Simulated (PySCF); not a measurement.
Field gradients from PBE0/pcSseg-1 densities (PySCF, non-relativistic) at GFN2-xTB geometries, isolated species, one conformer each; χzz is the principal value of largest magnitude, with Q(14N) = 0.02044 b. Where η is near 1, a small change in the tensor can flip the sign of χzz. GFN2-xTB bond lengths can be off by several hundredths of an ångström, more for odd bonds, and the gradients follow them. The small basis limits the accuracy of the gradients.

These 14N couplings (χzz in MHz, η) are listed in rising order: (-5.492, 0.33); (-4.609, 0.08); (-4.395, 0.07); (-3.088, 0.41); (-2.132, 0.96); (3.853, 0.49). Assign them to: N3 (pyrrole-type nitrogen) in `[CH3:1][CH2:2][n:3]1[n:4][cH:5][p:6][c:7]1[Cl:8]`; the amide nitrogen of `C/C(=C\CC(N)=O)C(Cl)Cl`; N7 (ring nitrogen) in `[CH3:1][c:2]1[cH:3][n+:4]([CH3:5])[n:6][n:7]1[CH3:8]`; N8 (nitrile nitrogen) in `[CH3:1][NH:2][SiH2:3][C@H:4]([CH3:5])/[C:6]([C:7]#[N:8])=[CH:9]/[F:10]`; the silicon-bound nitrogen of `CN(CC(F)F)[SiH2][SiH3]`; the nitrogen bonded to C and P of `CCP1(=NC)CCCC1`.

-5.492 MHz, η 0.33: the silicon-bound nitrogen of `CN(CC(F)F)[SiH2][SiH3]`; -4.609 MHz, η 0.08: N8 (nitrile nitrogen) in `[CH3:1][NH:2][SiH2:3][C@H:4]([CH3:5])/[C:6]([C:7]#[N:8])=[CH:9]/[F:10]`; -4.395 MHz, η 0.07: the amide nitrogen of `C/C(=C\CC(N)=O)C(Cl)Cl`; -3.088 MHz, η 0.41: N3 (pyrrole-type nitrogen) in `[CH3:1][CH2:2][n:3]1[n:4][cH:5][p:6][c:7]1[Cl:8]`; -2.132 MHz, η 0.96: N7 (ring nitrogen) in `[CH3:1][c:2]1[cH:3][n+:4]([CH3:5])[n:6][n:7]1[CH3:8]`; 3.853 MHz, η 0.49: the nitrogen bonded to C and P of `CCP1(=NC)CCCC1`.

All sites together:

```
nucleus                                                                                             site  Vzz (au)     η  χzz (MHz)
    14N                   N3 (pyrrole-type nitrogen) in [CH3:1][CH2:2][n:3]1[n:4][cH:5][p:6][c:7]1[Cl:8]    -0.643  0.41     -3.088
    14N                                                     the amide nitrogen of C/C(=C\CC(N)=O)C(Cl)Cl    -0.915  0.07     -4.395
    14N                       N7 (ring nitrogen) in [CH3:1][c:2]1[cH:3][n+:4]([CH3:5])[n:6][n:7]1[CH3:8]    -0.444  0.96     -2.132
    14N  N8 (nitrile nitrogen) in [CH3:1][NH:2][SiH2:3][C@H:4]([CH3:5])/[C:6]([C:7]#[N:8])=[CH:9]/[F:10]    -0.960  0.08     -4.609
    14N                                             the silicon-bound nitrogen of CN(CC(F)F)[SiH2][SiH3]    -1.143  0.33     -5.492
    14N                                                 the nitrogen bonded to C and P of CCP1(=NC)CCCC1     0.802  0.49      3.853
```

Cost: 6 timed runs behind this (PBE0/pcSseg-1 NMR shielding; inputs of 14 to 25 atoms) took 31 s to 2.4 min of wall time each (median 69 s), on one thread of various AMD EPYC, Arm Neoverse and Intel Xeon processors (where recorded). Some hosts were shared with other jobs.
